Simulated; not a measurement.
One change: `CN[SiH2]F` becomes `F[SiH2]NP`.

PBE0-D4/def2-TZVP geometries, multiplicity 1. Each molecule was computed in one conformer, which needn't be the lowest.

| property | `CN[SiH2]F` |
| --- | --- |
| HOMO–LUMO gap (PBE/def2-TZVPP) / eV | 5.84 |
| HOMO energy (PBE/def2-TZVPP) / eV | -5.97 |
| size of the dipole moment (B3LYP/def2-TZVPP) / D | 2.13 |
| LUMO energy (PBE/def2-TZVPP) / eV | -0.13 |
| HOMO–LUMO gap (ωB97M-V/def2-TZVPP) / eV | 11.93 |
| HOMO energy (B3LYP/def2-TZVPP) / eV | -7.13 |

(1) Give the same properties after the change, and the shifts. (Estimate.)

## Answers

(1) The calculation gave: 
```json
{"property": "HOMO–LUMO gap (PBE/def2-TZVPP) / eV", "`F[SiH2]NP`": "5.37", "shift": "-0.47"}
{"property": "HOMO energy (PBE/def2-TZVPP) / eV", "`F[SiH2]NP`": "-6.37", "shift": "-0.40"}
{"property": "size of the dipole moment (B3LYP/def2-TZVPP) / D", "`F[SiH2]NP`": "1.31", "shift": "-0.82"}
{"property": "LUMO energy (PBE/def2-TZVPP) / eV", "`F[SiH2]NP`": "-1.00", "shift": "-0.87"}
{"property": "HOMO–LUMO gap (ωB97M-V/def2-TZVPP) / eV", "`F[SiH2]NP`": "11.40", "shift": "-0.53"}
{"property": "HOMO energy (B3LYP/def2-TZVPP) / eV", "`F[SiH2]NP`": "-7.34", "shift": "-0.21"}
```

With PBE0 the HOMO falls by 0.18 eV and the LUMO falls by 0.80 eV, so the gap narrows by about 0.62 eV. PBE moves the HOMO by -0.40 eV and ωB97M-V by -0.02 eV. The zero-point energy changes by -52.4 kJ/mol with -3 modes. Dipoles are sizes alone; their direction can turn.

B3LYP here is the variant with VWN-RPA as its local correlation; programs differ in this.

Positive LUMOs are unbound, so they and the gaps depend on the basis.

Wall-clock times of runs on species here (9 to 10 atoms): PBE0-D4/def2-TZVPP single point (2 runs), 3.2 to 4 s each; B97M-V/def2-TZVPP single point (2 runs), 9 to 14 s each; wB97M-V/def2-TZVPP single point (2 runs), 13 to 16 s each; PBE0-D4/def2-TZVP relaxation (2 runs), 32 to 42 s each; PBE0-D4/def2-TZVP vibrational analysis (2 runs), 2.3 to 3.2 min each. They ran on 2 threads of AMD EPYC 7R13 or Arm Neoverse V1. The hosts were shared, and the program was a development build.
